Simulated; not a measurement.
Isolated molecules relaxed with PBE0-D4/def2-TZVP; ΔE leaves out vibrations. CCSD(T)/CBS is the MP2 limit (def2-TZVPP, def2-QZVPP) plus CCSD(T) − MP2 in def2-TZVPP, frozen cores. One conformer a species, not always the lowest.

Reaction (formal exchange of groups at the Si–Si bond): `CO[SiH]([SiH3])Cl` + `BN(C)[SiH3]` → `BN(C)[SiH2][SiH3]` + `CO[SiH2]Cl`

`CO[SiH]([SiH3])Cl`:

Cartesian coordinates in Å:
```
C -1.983 -1.066 -0.437
O -0.939 -0.385 0.228
Si 0.480 0.021 -0.469
Si 1.782 1.083 1.151
Cl 0.162 1.333 -2.038
H -2.466 -0.414 -1.172
H -2.720 -1.366 0.308
H -1.613 -1.962 -0.948
H 1.102 -1.176 -1.096
H 1.075 2.293 1.641
H 3.080 1.478 0.542
H 2.039 0.160 2.288
```

`BN(C)[SiH3]`:

Cartesian coordinates in Å:
```
B -0.826 -1.271 0.631
N -0.198 -0.156 0.075
C -0.956 0.941 -0.515
Si 1.544 0.017 0.039
H -0.157 -2.145 1.102
H -2.024 -1.333 0.625
H -2.024 0.734 -0.440
H -0.749 1.885 -0.001
H -0.702 1.073 -1.572
H 1.996 0.158 -1.372
H 2.167 -1.166 0.670
H 1.930 1.261 0.760
```

`BN(C)[SiH2][SiH3]`:

```xyz
15

B    -1.466    0.281   -0.774
N    -0.330   -0.517   -0.645
C    -0.127   -1.702   -1.470
Si    0.944   -0.162    0.512
Si    0.492    1.757    1.764
H    -1.589    1.247   -0.073
H    -2.306   -0.005   -1.580
H    -0.969   -1.828   -2.150
H     0.789   -1.617   -2.062
H    -0.042   -2.601   -0.850
H     2.229   -0.017   -0.232
H     1.112   -1.347    1.404
H    -0.753    1.602    2.559
H     0.384    2.956    0.894
H     1.633    1.954    2.703
```

`CO[SiH2]Cl`:

```xyz
9

C     1.099    0.837    0.024
O     0.492   -0.288   -0.576
Si   -1.004   -0.819   -0.227
Cl   -1.140   -1.399    1.742
H     2.022    1.051   -0.516
H     1.340    0.638    1.072
H     0.450    1.719   -0.028
H    -1.249   -1.994   -1.084
H    -2.010    0.255   -0.407
```

```csv
species,CCSD(T)/CBS(def2) energy (Eh)
`CO[SiH]([SiH3])Cl`,-1155.45034
`BN(C)[SiH3]`,-411.47782
`BN(C)[SiH2][SiH3]`,-701.75815
`CO[SiH2]Cl`,-865.17164
```

Work out ΔE.

ΔE = (-701.75815) + (-865.17164) − (-1155.45034) − (-411.47782) = -0.00163 Eh = -4.3 kJ/mol.

What do rigid-rotor, harmonic-oscillator terms from PBE0-D4/def2-TZVP frequencies (298.15 K, 1 bar) make of the CCSD(T)/CBS value? (Estimate.)

The program gave: ΔZPE = +1.6 kJ/mol, ΔH = -3.8 kJ/mol, ΔS = -8 J/(mol·K), ΔG = -1.5 kJ/mol.

Largest T1 diagnostic among the species: 0.013.

Leaving LDA and LC-ωPBE aside and taking each functional with its dispersion term where it has one, the values, not all of them listed here, spread over 3.6 kJ/mol, from r2SCAN0-D4 to BLYP-D4. LDA lies −3.3 kJ/mol from PBE without D4. In def2-TZVPP, CCSD(T) changes the Hartree–Fock value by −4.5 kJ/mol (the triples alone add −0.5 kJ/mol) and MP2 changes it by −4.3 kJ/mol.

Wall times of runs on species here (9 to 15 atoms): BLYP-D4/def2-TZVPP single point (4 runs), 2.1 to 3.9 s each on 2 to 4 threads; LC-wPBE/def2-TZVPP single point, 4 s on 4 threads; r2SCAN0-D4/def2-TZVPP single point (4 runs), 4.4 to 8.5 s each on 2 to 4 threads; MP2/def2-QZVPP single point (4 runs), 20 to 41 s each on 2 to 4 threads; PBE0-D4/def2-TZVP vibrational analysis (4 runs), 2 to 4.5 min each on 2 to 4 threads; CCSD(T)/def2-TZVPP single point (4 runs), 60 s to 18 min each on 2 to 4 threads. They ran on Arm Neoverse V1 or Arm Neoverse V2 (where recorded). Some hosts were shared with other jobs. The program was a development build.
